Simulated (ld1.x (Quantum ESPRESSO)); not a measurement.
# Building the TM potential for Te (LDA (PZ), fully relativistic).

Input for ld1.x (Quantum ESPRESSO) 7.5:

```
&input
   title='Te', zed=52., rel=2, dft='PZ', iswitch=3,
   config='[Kr] 4d10 5s1.5 5p4.5', rel_dist='average',
   nld=3, rlderiv=2.05, eminld=-3.0, emaxld=5.0, deld=0.02
 /
 &inputp
   pseudotype=2, tm=.true., lloc=-1, rcloc=1.60,
   nlcc=.true., rcore=1.05,
   file_pseudopw='Te.UPF', file_wfcaegen='ae.wfc', file_wfcncgen='nc.wfc', file_beta='beta', file_chi='chi'
 /
2
5S  1  0   1.50   0.00  1.90  1.90  0.0
5P  2  1   4.50   0.00  1.90  1.90  0.0
 &test
   configts(1)='5s1.5 5p4.5'
 /
```

Command:

```bash
ld1.x < Te.in > Te.out
```

The program printed (shortened: banner, matrices, multipoles, cross overlaps and the repeated all-electron block are left out):

```
Program LD1 v.7.5
     --------------------------- All-electron run ----------------------------

     Te
     dirac relativistic calculation

     atomic number is 52.00
     dft =PZ   lsd =0 sic =0 latt =0  beta=0.20 tr2=1.0E-14
     Exchange-correlation= PZ
                           (   1   1   0   0   0   0   0)
     mesh =1245 r(mesh) =  99.36066 a.u. xmin = -7.00 dx = 0.01250
     1 Ry =  13.60569312 eV, c = 137.03599908

     n l j   nl                  e(Ry)          e(Ha)          e(eV)
     Spin orbit split results
     1 0 0.5 1S 1( 2.00)     -2320.4827     -1160.2414    -31571.7759
     2 0 0.5 2S 1( 2.00)      -355.8466      -177.9233     -4841.5391
     2 1 0.5 2P 1( 2.00)      -333.5753      -166.7877     -4538.5238
     2 1 1.5 2P 1( 4.00)      -313.4287      -156.7143     -4264.4145
     3 0 0.5 3S 1( 2.00)       -70.8219       -35.4109      -963.5808
     3 1 0.5 3P 1( 2.00)       -61.6501       -30.8250      -838.7920
     3 1 1.5 3P 1( 4.00)       -57.8964       -28.9482      -787.7207
     4 0 0.5 4S 1( 2.00)       -12.0936        -6.0468      -164.5421
     4 1 0.5 4P 1( 2.00)        -8.9371        -4.4686      -121.5956
     4 1 1.5 4P 1( 4.00)        -8.2165        -4.1082      -111.7911
     3 2 1.5 3D 1( 4.00)       -41.6560       -20.8280      -566.7593
     3 2 2.5 3D 1( 6.00)       -40.8702       -20.4351      -556.0677
     4 2 1.5 4D 1( 4.00)        -3.1756        -1.5878       -43.2063
     4 2 2.5 4D 1( 6.00)        -3.0669        -1.5335       -41.7278
     5 0 0.5 5S 1( 1.50)        -1.1560        -0.5780       -15.7282
     5 1 0.5 5P 1( 1.50)        -0.5126        -0.2563        -6.9736
     5 1 1.5 5P 1( 3.00)        -0.4506        -0.2253        -6.1311
     Averaged results
     1 0     1S 1( 2.00)     -2320.4827     -1160.2414    -31571.7759
     2 0     2S 1( 2.00)      -355.8466      -177.9233     -4841.5391
     2 1     2P 1( 6.00)      -320.1442      -160.0721     -4355.7842
     3 0     3S 1( 2.00)       -70.8219       -35.4109      -963.5808
     3 1     3P 1( 6.00)       -59.1476       -29.5738      -804.7445
     4 0     4S 1( 2.00)       -12.0936        -6.0468      -164.5421
     4 1     4P 1( 6.00)        -8.4567        -4.2284      -115.0593
     3 2     3D 1(10.00)       -41.1846       -20.5923      -560.3444
     4 2     4D 1(10.00)        -3.1104        -1.5552       -42.3192
     5 0     5S 1( 1.50)        -1.1560        -0.5780       -15.7282
     5 1     5P 1( 4.50)        -0.4713        -0.2356        -6.4120

     final scf error:  2.8E-15 reached in  39 iterations

     Etot =  -13581.992264 Ry,   -6790.996132 Ha, -184792.418746 eV

     Ekin =   14360.518253 Ry,    7180.259126 Ha,  195384.804435 eV
     Encl =  -33003.236896 Ry,  -16501.618448 Ha, -449031.913274 eV
     Eh   =    5401.366463 Ry,    2700.683231 Ha,   73489.334537 eV
     Exc  =    -340.640084 Ry,    -170.320042 Ha,   -4634.644444 eV

     normalization and overlap integrals

     s(1S/1S) =  1.000000  <r> =   0.0278  <r2> =    0.0010  r(max) =   0.0181
     s(2S/2S) =  1.000000  <r> =   0.1195  <r2> =    0.0169  r(max) =   0.1014
     s(2P/2P) =  1.000000  <r> =   0.1009  <r2> =    0.0125  r(max) =   0.0780
     s(2P/2P) =  1.000000  <r> =   0.1064  <r2> =    0.0138  r(max) =   0.0830
     s(3S/3S) =  1.000000  <r> =   0.3223  <r2> =    0.1189  r(max) =   0.2934
     s(3P/3P) =  1.000000  <r> =   0.3126  <r2> =    0.1136  r(max) =   0.2791
     s(3P/3P) =  1.000000  <r> =   0.3240  <r2> =    0.1218  r(max) =   0.2897
     s(4S/4S) =  1.000000  <r> =   0.7646  <r2> =    0.6615  r(max) =   0.7038
     s(4P/4P) =  1.000000  <r> =   0.8014  <r2> =    0.7332  r(max) =   0.7216
     s(4P/4P) =  1.000000  <r> =   0.8305  <r2> =    0.7875  r(max) =   0.7492
     s(3D/3D) =  1.000000  <r> =   0.2949  <r2> =    0.1031  r(max) =   0.2372
     s(3D/3D) =  1.000000  <r> =   0.2985  <r2> =    0.1055  r(max) =   0.2402
     s(4D/4D) =  1.000000  <r> =   0.9651  <r2> =    1.0959  r(max) =   0.8076
     s(4D/4D) =  1.000000  <r> =   0.9775  <r2> =    1.1246  r(max) =   0.8177
     s(5S/5S) =  1.000000  <r> =   2.0667  <r2> =    4.8541  r(max) =   1.7749
     s(5P/5P) =  1.000000  <r> =   2.5476  <r2> =    7.5168  r(max) =   2.0881
     s(5P/5P) =  1.000000  <r> =   2.6785  <r2> =    8.3197  r(max) =   2.1679

     ------------------------ End of All-electron run ------------------------

     --------------------- Generating NC pseudopotential ---------------------

      Generating local potential from pseudized AE potential:
      Matching radius rcloc =   1.6000

      Local pseudo, rcloc= 1.606 Estimated cut-off energy=     9.67 Ry

      Computing core charge for nlcc:

       r > 1.06 : true rho core
       r < 1.06 : rho core = a sin(br)/r    a=  25.59  b=   2.39

      Integrated core pseudo-charge :  16.84

     Fully relativistic calculation: |psi|^2

     Wfc 5S LC norm =  0.99989641 SC norm =  0.00009908 missing  0.00000452

     Wfc 5P LC norm =  0.99993241 SC norm =  0.00006724 missing  0.00000035

     Wfc 5P LC norm =  0.99993893 SC norm =  0.00005330 missing  0.00000777

      Wfc   5S  rcut= 1.913  Using Troullier-Martins method

      Wfc   5P  rcut= 1.913  Using Troullier-Martins method

      Wfc   5P  rcut= 1.913  Using Troullier-Martins method

     ------------------- End of pseudopotential generation -------------------

     Computing logarithmic derivative in   2.04936
     Computing logarithmic derivative in   2.04936
     Computing the partial wave expansion
     R is outside the sphere for l=    0 j= 0.50
     R is outside the sphere for l=    1 j= 0.50
     R is outside the sphere for l=    1 j= 1.50

     ---------------------- Testing the pseudopotential ----------------------

     Te
     dirac relativistic calculation

     atomic number is 52.00   valence charge is  6.00
     dft =PZ   lsd =0 sic =0 latt =0  beta=0.20 tr2=1.0E-14
     mesh =1245 r(mesh) =  99.36066 xmin = -7.00 dx = 0.01250

     n l  j  nl             e AE (Ry)       e PS (Ry)    De AE-PS (Ry)
     1 0 0.5 5S   1( 1.50)       -1.15600       -1.15601        0.00001
     2 1 0.5 5P   1( 1.50)       -0.51255       -0.51254       -0.00001
     2 1 1.5 5P   1( 3.00)       -0.45063       -0.45063        0.00000

     eps = 5.7E-15  iter =  6

     Etot =  -13581.992264 Ry,   -6790.996132 Ha, -184792.418746 eV
     Etotps =   -48.026359 Ry,     -24.013180 Ha,    -653.431903 eV

     Ekin =       4.790475 Ry,       2.395238 Ha,      65.177734 eV
     Encl =     -33.557340 Ry,     -16.778670 Ha,    -456.570866 eV
     Ehrt =      13.032903 Ry,       6.516452 Ha,     177.321679 eV
     Ecxc =     -36.318764 Ry,     -18.159382 Ha,    -494.141954 eV
     (Ecc =     -31.843702 Ry,     -15.921851 Ha,    -433.255632 eV)
     Epseu=       4.026366 Ry,       2.013183 Ha,      54.781504 eV

     ---------------------- End of pseudopotential test ----------------------
```

Note: ghost states, extra bound levels that the all-electron valence spectrum of the same l lacks: s at -54.2 eV, d at -7.1 eV. A true bound ghost makes a file unfit for plane-wave use.

Generation and configuration tests took about 4.7 s on one core of a shared server CPU.

Transferability test of the new file with ld1.x, input:

```
&input
   title='Te', zed=52., rel=2, dft='PZ', iswitch=2,
   config='[Kr] 4d10 5s1.5 5p4.5', rel_dist='average'
 /
 &test
   file_pseudo='Te.UPF', nconf=8,
   configts(1)='5s1.5 5p4.5',
   configts(2)='5s2 5p4',
   configts(3)='5s2 5p3',
   configts(4)='5s2 5p2',
   configts(5)='5s2 5p3.5',
   configts(6)='5s2 5p0',
   configts(7)='5s0 5p6',
   configts(8)='5s2 5p1'
 /
```

```bash
ld1.x < Te.test.in > Te.test.out
```

Pseudopotential blocks of its output, shortened (energy terms left out):

```
     ---------------------- Testing the pseudopotential ----------------------

     n l  j  nl             e AE (Ry)       e PS (Ry)    De AE-PS (Ry)
     1 0 0.5 5S   1( 1.50)       -1.15600       -1.15601        0.00001
     2 1 0.5 5P   1( 1.50)       -0.51255       -0.51254       -0.00001
     2 1 1.5 5P   1( 3.00)       -0.45063       -0.45063        0.00000

     eps = 5.8E-15  iter =  6

     Etot =  -13581.992264 Ry,   -6790.996132 Ha, -184792.418746 eV
     Etotps =   -48.026359 Ry,     -24.013180 Ha,    -653.431903 eV

     ---------------------- End of pseudopotential test ----------------------

          ---------------------- Testing the pseudopotential ----------------------

     n l  j  nl             e AE (Ry)       e PS (Ry)    De AE-PS (Ry)
     1 0 0.5 5S   1( 2.00)       -1.12775       -1.12738       -0.00037
     2 1 0.5 5P   1( 1.33)       -0.49125       -0.49127        0.00002
     2 1 1.5 5P   1( 2.67)       -0.43095       -0.43106        0.00011

     eps = 1.9E-15  iter =  7

     Etot =  -13582.332634 Ry,   -6791.166317 Ha, -184797.049716 eV
     Etotps =   -48.366622 Ry,     -24.183311 Ha,    -658.061421 eV
     dEtot_ae =      -0.340370 Ry
     dEtot_ps =      -0.340263 Ry,   Delta E=      -0.000107 Ry

     ---------------------- End of pseudopotential test ----------------------

          ---------------------- Testing the pseudopotential ----------------------

     n l  j  nl             e AE (Ry)       e PS (Ry)    De AE-PS (Ry)
     1 0 0.5 5S   1( 2.00)       -1.74324       -1.74239       -0.00084
     2 1 0.5 5P   1( 1.00)       -1.06978       -1.06936       -0.00042
     2 1 1.5 5P   1( 2.00)       -0.99935       -0.99905       -0.00030

     eps = 4.3E-15  iter = 10

     Etot =  -13581.602223 Ry,   -6790.801112 Ha, -184787.111967 eV
     Etotps =   -47.636371 Ry,     -23.818185 Ha,    -648.125840 eV
     dEtot_ae =       0.390041 Ry
     dEtot_ps =       0.389988 Ry,   Delta E=       0.000053 Ry

     ---------------------- End of pseudopotential test ----------------------

          ---------------------- Testing the pseudopotential ----------------------

     n l  j  nl             e AE (Ry)       e PS (Ry)    De AE-PS (Ry)
     1 0 0.5 5S   1( 2.00)       -2.42948       -2.42936       -0.00012
     2 1 0.5 5P   1( 0.67)       -1.71619       -1.71647        0.00028
     2 1 1.5 5P   1( 1.33)       -1.63505       -1.63558        0.00053

     eps = 4.0E-16  iter =  7

     Etot =  -13580.264623 Ry,   -6790.132311 Ha, -184768.912988 eV
     Etotps =   -46.298904 Ry,     -23.149452 Ha,    -629.928673 eV
     dEtot_ae =       1.727641 Ry
     dEtot_ps =       1.727456 Ry,   Delta E=       0.000186 Ry

     ---------------------- End of pseudopotential test ----------------------

          ---------------------- Testing the pseudopotential ----------------------

     n l  j  nl             e AE (Ry)       e PS (Ry)    De AE-PS (Ry)
     1 0 0.5 5S   1( 2.00)       -1.42516       -1.42450       -0.00066
     2 1 0.5 5P   1( 1.17)       -0.77068       -0.77045       -0.00024
     2 1 1.5 5P   1( 2.33)       -0.70540       -0.70526       -0.00014

     eps = 9.1E-17  iter =  6

     Etot =  -13582.038971 Ry,   -6791.019485 Ha, -184793.054220 eV
     Etotps =   -48.072984 Ry,     -24.036492 Ha,    -654.066269 eV
     dEtot_ae =      -0.046707 Ry
     dEtot_ps =      -0.046625 Ry,   Delta E=      -0.000081 Ry

     ---------------------- End of pseudopotential test ----------------------

          ---------------------- Testing the pseudopotential ----------------------

     n l  j  nl             e AE (Ry)       e PS (Ry)    De AE-PS (Ry)
     1 0 0.5 5S   1( 2.00)       -3.95111       -3.96887        0.01775  !
     2 1 0.5 5P   1( 0.00)       -3.15261       -3.17256        0.01995  !
     2 1 1.5 5P   1( 0.00)       -3.04780       -3.07047        0.02267  !

     eps = 3.3E-15  iter =  5

     Etot =  -13575.545654 Ry,   -6787.772827 Ha, -184704.708144 eV
     Etotps =   -41.565502 Ry,     -20.782751 Ha,    -565.527463 eV
     dEtot_ae =       6.446610 Ry
     dEtot_ps =       6.460857 Ry,   Delta E=      -0.014247 Ry

     ---------------------- End of pseudopotential test ----------------------

          ---------------------- Testing the pseudopotential ----------------------

     n l  j  nl             e AE (Ry)       e PS (Ry)    De AE-PS (Ry)
     1 0 0.5 5S   1( 0.00)       -1.23560       -1.23560       -0.00001
     2 1 0.5 5P   1( 2.00)       -0.57269       -0.57209       -0.00060
     2 1 1.5 5P   1( 4.00)       -0.50615       -0.50547       -0.00067

     eps = 7.5E-16  iter = 10

     Etot =  -13580.947994 Ry,   -6790.473997 Ha, -184778.210729 eV
     Etotps =   -46.981460 Ry,     -23.490730 Ha,    -639.215329 eV
     dEtot_ae =       1.044270 Ry
     dEtot_ps =       1.044899 Ry,   Delta E=      -0.000629 Ry

     ---------------------- End of pseudopotential test ----------------------

          ---------------------- Testing the pseudopotential ----------------------

     n l  j  nl             e AE (Ry)       e PS (Ry)    De AE-PS (Ry)
     1 0 0.5 5S   1( 2.00)       -3.16950       -3.17370        0.00420
     2 1 0.5 5P   1( 0.33)       -2.41466       -2.41950        0.00484
     2 1 1.5 5P   1( 0.67)       -2.32215       -2.32780        0.00564  !

     eps = 2.9E-18  iter =  7

     Etot =  -13578.260861 Ry,   -6789.130431 Ha, -184741.650423 eV
     Etotps =   -44.292776 Ry,     -22.146388 Ha,    -602.633913 eV
     dEtot_ae =       3.731403 Ry
     dEtot_ps =       3.733583 Ry,   Delta E=      -0.002181 Ry

     ---------------------- End of pseudopotential test ----------------------
```
